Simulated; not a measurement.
Molecular dynamics of Al$_{24}$PH$_{3}$

input.yaml

```yaml
accuracy: low
crystal:
  lattice:
    - [5.727565, 0.0, 0.0]
    - [0.0, 8.591347, 0.0]
    - [0.0, 0.0, 21.075]
  atoms:
    - { symbol: Al, position: [0.25, 0.1666667, 0.0474496] }
    - { symbol: Al, position: [0.75, 0.1666667, 0.0474496] }
    - { symbol: Al, position: [0.25, 0.5, 0.0474496] }
    - { symbol: Al, position: [0.75, 0.5, 0.0474496] }
    - { symbol: Al, position: [0.25, 0.8333333, 0.0474496] }
    - { symbol: Al, position: [0.75, 0.8333333, 0.0474496] }
    - { symbol: Al, position: [0.0, 0.0, 0.143535] }
    - { symbol: Al, position: [0.5, 0.0, 0.143535] }
    - { symbol: Al, position: [0.0, 0.3333333, 0.143535] }
    - { symbol: Al, position: [0.5, 0.3333333, 0.143535] }
    - { symbol: Al, position: [0.0, 0.6666667, 0.143535] }
    - { symbol: Al, position: [0.5, 0.6666667, 0.143535] }
    - { symbol: Al, position: [0.25, 0.1666667, 0.2396204] }
    - { symbol: Al, position: [0.75, 0.1666667, 0.2396204] }
    - { symbol: Al, position: [0.25, 0.5, 0.2396204] }
    - { symbol: Al, position: [0.75, 0.5, 0.2396204] }
    - { symbol: Al, position: [0.25, 0.8333333, 0.2396204] }
    - { symbol: Al, position: [0.75, 0.8333333, 0.2396204] }
    - { symbol: Al, position: [0.0, 0.0, 0.3357058] }
    - { symbol: Al, position: [0.5, 0.0, 0.3357058] }
    - { symbol: Al, position: [0.0, 0.3333333, 0.3357058] }
    - { symbol: Al, position: [0.5, 0.3333333, 0.3357058] }
    - { symbol: Al, position: [0.0, 0.6666667, 0.3357058] }
    - { symbol: Al, position: [0.5, 0.6666667, 0.3357058] }
    - { symbol: P, position: [0.8299414, 0.212753, 0.5423044] }
    - { symbol: H, position: [0.8185457, 0.0476451, 0.5524111] }
    - { symbol: H, position: [1.0501144, 0.2887278, 0.5524111] }
    - { symbol: H, position: [0.6211641, 0.301886, 0.5524111] }
basis:
  ecutwfc: 420.0
kpoints:
  mp_grid: { grid: [2, 1, 1] }
hamiltonian:
  xc: pbesol
  pseudopotentials: { kind: paw, paw: { folder: soft_1 } }
scf:
  occupations: { method: fermi_dirac, width: 0.1 }
  lower_state_search: "off"
md:
  timestep: 0.5
  n_steps: 340
  ensemble: nve
  initial_velocities: zero
  seed: 868019
  initial_site_velocities:
    - { site: 24, velocity: [0.0, 0.0, -0.007534] }
    - { site: 25, velocity: [0.0, 0.0, -0.007534] }
    - { site: 26, velocity: [0.0, 0.0, -0.007534] }
    - { site: 27, velocity: [0.0, 0.0, -0.007534] }
  constraints: [{ sites: [0, 1, 2, 3, 4, 5] }]
```

Run as:

```bash
$ dft run input.yaml --threads 1 --pin off --max-ram 3072MiB --backend cpu --events-out ev --progress --plain --runs-dir out
```

It starts from an unrelaxed structure (largest force component 1.76 eV/Å).

Output, in part (step lines):

```
md step     0: t =     0.00 fs  T =    35.2 K  F+E_penalty+E_count = -13367.26313363 eV  E_kin = 0.100002 eV  conserved = -13367.16313127 eV  (10 SCF iters)
md step     1: t =     0.50 fs  T =    36.6 K  F+E_penalty+E_count = -13367.26725606 eV  E_kin = 0.104104 eV  conserved = -13367.16315242 eV  (5 SCF iters)
md step     2: t =     1.00 fs  T =    40.6 K  F+E_penalty+E_count = -13367.27854886 eV  E_kin = 0.115337 eV  conserved = -13367.16321222 eV  (5 SCF iters)
md step     3: t =     1.50 fs  T =    46.7 K  F+E_penalty+E_count = -13367.29606616 eV  E_kin = 0.132766 eV  conserved = -13367.16330034 eV  (5 SCF iters)
md step     4: t =     2.00 fs  T =    54.5 K  F+E_penalty+E_count = -13367.31841880 eV  E_kin = 0.155019 eV  conserved = -13367.16340011 eV  (5 SCF iters)
md step     5: t =     2.50 fs  T =    63.5 K  F+E_penalty+E_count = -13367.34404189 eV  E_kin = 0.180552 eV  conserved = -13367.16348996 eV  (3 SCF iters)
md step     6: t =     3.00 fs  T =    73.1 K  F+E_penalty+E_count = -13367.37153817 eV  E_kin = 0.207992 eV  conserved = -13367.16354608 eV  (3 SCF iters)
md step     7: t =     3.50 fs  T =    83.2 K  F+E_penalty+E_count = -13367.40004944 eV  E_kin = 0.236502 eV  conserved = -13367.16354740 eV  (3 SCF iters)
[... lines left out ...]
md step   340: t =   170.00 fs  T =   138.6 K  F+E_penalty+E_count = -13367.55674927 eV  E_kin = 0.394070 eV  conserved = -13367.16267970 eV  (6 SCF iters)
```

The steps, from the saved trajectory:

```tsv
time (fs)	T (K)	potential energy less start (eV)	conserved less start (meV/atom)
0.0	35	0.000	0.00
5.5	132	-0.276	0.00
11.0	412	-1.074	-0.07
16.5	306	-0.772	-0.04
22.0	57	-0.060	0.04
27.5	376	-0.970	-0.07
33.0	382	-0.988	-0.05
38.5	127	-0.261	0.02
44.0	69	-0.097	0.00
49.5	219	-0.523	-0.02
55.0	472	-1.244	-0.09
60.5	220	-0.527	-0.02
66.0	111	-0.215	0.03
71.5	437	-1.145	-0.08
77.0	334	-0.850	-0.04
82.5	111	-0.215	0.04
88.0	130	-0.268	0.01
93.5	403	-1.049	-0.06
99.0	427	-1.118	-0.08
104.5	102	-0.189	0.01
110.0	302	-0.759	-0.01
115.5	406	-1.057	-0.06
121.0	235	-0.570	-0.05
126.5	122	-0.248	0.00
132.0	230	-0.554	0.01
137.5	498	-1.318	-0.12
143.0	222	-0.532	-0.04
148.5	160	-0.355	0.01
154.0	470	-1.238	-0.06
159.5	281	-0.699	-0.03
165.0	157	-0.349	-0.05
```

The run went to its last step. The conserved energy stayed within 0.13 meV per atom of its start (net change 0.016 meV per atom), so the integration is sound. A run of 0.17 ps of so small a system gives no equilibrium averages. Limits of this set-up: coarse k mesh, slab without dipole correction, no dispersion correction for a molecule that may bind weakly, PAW files made for another functional, low accuracy level.

Mean squared displacements from the first frame to the last: Al 0.02 Å², P 2.54 Å², H 2.61 Å².

Last frame:

```xyz
28
Lattice="5.7276 0.0000 0.0000 0.0000 8.5913 0.0000 0.0000 0.0000 21.0750" Properties=species:S:1:pos:R:3
Al 1.432 1.432 1.000
Al 4.296 1.432 1.000
Al 1.432 4.296 1.000
Al 4.296 4.296 1.000
Al 1.432 7.160 1.000
Al 4.296 7.160 1.000
Al -0.001 0.001 2.888
Al 2.866 0.003 2.894
Al -0.002 2.863 2.892
Al 2.868 2.863 2.890
Al -0.004 5.733 2.887
Al 2.868 5.725 2.890
Al 1.433 1.427 4.957
Al 4.298 1.430 4.976
Al 1.426 4.292 4.935
Al 4.300 4.296 4.938
Al 1.426 7.166 4.940
Al 4.301 7.161 4.940
Al 0.002 -0.032 6.871
Al 2.858 -0.003 6.877
Al -0.012 2.873 6.922
Al 2.836 2.874 6.860
Al -0.007 5.712 6.859
Al 2.875 5.719 6.840
P 4.808 1.867 9.837
H 4.638 0.544 9.761
H 5.818 2.302 10.601
H 3.684 2.591 9.884
```

Run time: 35 min on 1 thread of Arm Neoverse V1 (shared host), peak memory 1.1 GiB.
